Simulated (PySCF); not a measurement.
## A survey of ²⁹Si NMR shifts

PySCF 2.14 calculation with GFN2-xTB geometry and shielding tensors at PBE0/pcSseg-1 (GIAO); isolated molecule, no relativistic terms, one computed conformer, averaged over atoms made equivalent by symmetry, fast rotation or ring inversion.

Shieldings were converted by a linear fit to measured shifts: ²⁹Si: δ = 279.94 − 0.822σ (rms 8.9 ppm, 72 shifts, 25.8 ppm with the 6 outliers that the fit left out vs TMS, solution or neat liquid). A few per cent of atoms miss by over 2 rms, more outside the fitted compound classes.

(1) Give the ²⁹Si shifts of `CC#CC[Si@@H](S)C(F)F`, `CC1([SiH](F)F)CC(=S)C1`, `F[C@@H]1CSC=CC[Si@@H]1F`, `F[C@@H]1C[C@@H]2C[SiH2][C@@]1(F)S2`, `N#CCC[SiH](N)N`.

(2) Match the shifts -7.9, -24.1, -44.4 ppm to `F[C@@H]1C[C@]1(F)[C@@H]1C[SiH2]S1`, `CCSC[SiH2]C(F)F`, `CN[C@@H]1C=N[SiH2]C1`.

Answers

(1) 
```csv
compound,environment,δ (ppm)
CC#CC[Si@@H](S)C(F)F,"silicon bonded to 2 C, S, H",-17.5
CC1([SiH](F)F)CC(=S)C1,"silicon bonded to C, 2 F, H",-14.6
F[C@@H]1CSC=CC[Si@@H]1F,"silicon bonded to 2 C, F, H, in a 7-membered ring",-24.6
F[C@@H]1C[C@@H]2C[SiH2][C@@]1(F)S2,"silicon bonded to 2 C, 2 H, in a 5-membered ring",-50.5
N#CCC[SiH](N)N,"silicon bonded to C, 2 N, H",-24.7
```

(2) -7.9: CN[C@@H]1C=N[SiH2]C1 (silicon bonded to C, N, 2 H, in a 5-membered ring); -24.1: F[C@@H]1C[C@]1(F)[C@@H]1C[SiH2]S1 (silicon bonded to C, S, 2 H, in a 4-membered ring); -44.4: CCSC[SiH2]C(F)F (silicon bonded to 2 C, 2 H).

Cost: 8 timed runs behind this (PBE0/pcSseg-1 NMR shielding; inputs of 16 to 18 atoms) took 44 to 80 s of wall time each (median 71 s), on one thread of Arm Neoverse N1 or Arm Neoverse V1. The hosts were shared, so the times are rough.
